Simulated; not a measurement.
Reaction (formal exchange of groups at a C–O bond): `CBOC(=O)O` + `c1ccoc1` → `O=C(O)c1ccco1` + `CBO`

Calculated with an electronic-structure code (gas phase, PBE0-D4/def2-TZVP geometries, no zero-point term in ΔE). CCSD(T)/CBS is the MP2 limit (def2-TZVPP, def2-QZVPP) plus CCSD(T) − MP2 in def2-TZVPP, frozen cores. DFT in def2-TZVPP. One conformer a species, not always the lowest.

`CBOC(=O)O`:

Cartesian coordinates in Å:
```
C 1.276 0.601 1.475
B -0.002 0.123 0.739
O 0.073 -0.058 -0.628
C -0.939 -0.590 -1.335
O -1.808 -1.293 -0.916
O -0.791 -0.224 -2.608
H 2.138 0.747 0.823
H 1.071 1.534 2.011
H 1.539 -0.123 2.255
H -1.047 -0.075 1.281
H -1.510 -0.643 -3.097
```

`c1ccoc1`:

Cartesian coordinates in Å:
```
C 0.299 -0.180 0.961
C 0.891 0.475 -0.160
C -0.011 0.384 -1.164
O -1.115 -0.277 -0.751
C -0.912 -0.613 0.542
H 0.721 -0.310 1.945
H 1.858 0.949 -0.209
H -0.018 0.722 -2.187
H -1.713 -1.152 1.022
```

`O=C(O)c1ccco1`:

Z-matrix (Å, degrees):
```
C
O 1 1.341
C 1 1.456 2 113.1
O 1 1.205 2 123.5 3 180.0
H 2 0.967 1 106.0 3 -180.0
C 3 1.361 1 129.7 2 180.0
O 3 1.355 1 120.0 2 -0.0
C 6 1.416 3 106.1 1 180.0
H 6 1.078 3 125.3 1 -0.0
C 7 1.341 3 106.8 1 -180.0
H 8 1.078 6 127.7 3 -180.0
H 10 1.078 7 116.0 3 180.0
```

`CBO`:

Cartesian coordinates in Å:
```
C -0.160 0.059 -0.992
B -0.027 0.156 0.558
O 0.652 -0.806 1.231
H 0.330 -0.820 -1.414
H 0.257 0.955 -1.464
H -1.217 0.044 -1.280
H -0.512 1.068 1.182
H 0.678 -0.656 2.179
```

CCSD(T)/CBS gives -25.6 kJ/mol.

(1) Another level gave -19.8 kJ/mol. Which?
A. PBE0/def2-TZVPP
B. r2SCAN-D4/def2-TZVPP
C. PBE-D4/def2-TZVPP
D. ωB97X-V/def2-TZVPP

Largest T1 diagnostic among the species: 0.016.

Results:

(1) D. ωB97X-V -19.8, PBE-D4 -34.3, PBE0 -25.2, r2SCAN-D4 -29.4 kJ/mol.

In def2-TZVPP, CCSD(T) changes the Hartree–Fock value by −22.8 kJ/mol (the triples alone add −4.4 kJ/mol) and MP2 changes it by −29.9 kJ/mol. The D4 term adds −3.4 kJ/mol with B3LYP and −2.1 kJ/mol with PBE0; it sums over pairs of atoms, weighted by their polarisabilities, and B3LYP, whose exchange is more repulsive, gets the larger term. From PBE to PBE0 (25 % exact exchange), in def2-TZVPP and without D4, ΔE moves by +6.8 kJ/mol.

B3LYP here is the variant with VWN-RPA as its local correlation; programs differ in this.

CCSD(T)/CBS has its own doubt, a few kJ/mol and more with outer-core shells, so smaller differences from it don't rank the levels.

Wall times of runs on species here (8 to 12 atoms): PBE-D4/def2-TZVPP single point (4 runs), 1.3 to 8.5 s each on 2 to 4 threads, plus one NVIDIA H100 GPU for one of the runs; r2SCAN-D4/def2-TZVPP single point (4 runs), 2 to 13 s each on 2 to 4 threads, plus one NVIDIA H100 GPU for one of the runs; PBE0-D4/def2-TZVP relaxation (4 runs), 9.5 to 51 s each on 2 to 4 threads, plus one NVIDIA H100 GPU for one of the runs; PBE0-D4/def2-TZVP vibrational analysis (3 runs), 39 s to 4.6 min each on 2 threads, plus one NVIDIA H100 GPU for one of the runs. They ran on AMD EPYC 7R13 or Arm Neoverse V1 (where recorded). Some hosts and some GPUs were shared with other jobs. The program was a development build.
